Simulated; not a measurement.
Values are calculated unless marked as measured or tabulated.
Exchange energies: the exact (Fock) value of the Kohn-Sham orbitals and density-functional approximations, as 100 (|E| - |E exact|)/|E exact|, negative where the magnitude is too small. Species: Xe3+ [Kr] 4d10 5s2 5p3; Rg [Rn] 5f14 6d10 7s1. Code: a radial shooting solver on a logarithmic mesh with Libxc functionals. Model: non-relativistic Kohn-Sham, r2SCAN, spin-polarised, spherical densities, point nucleus; meta-GGA in the generalised Kohn-Sham scheme. Every spin shell is full or empty, so the densities are truly spherical. Functionals are evaluated on that one density, not self-consistently.

functional	Xe3+	Rg
exact (hartree)	-178.183	-586.990
LDA	-4.75	-3.31
B88	0.00	+0.01
OPTX	+1.29	+2.23
WC	-0.86	-0.57
AM05	-4.43	-3.16
SOGGA	-2.25	-1.61
APBE	+0.27	+0.15
MS2	-0.62	-0.71
TASK	-2.21	-1.62

Timing: of two timed runs behind this, the shorter took 0.18 s of wall time and the longer 0.37 s, on one thread (processor not recorded).
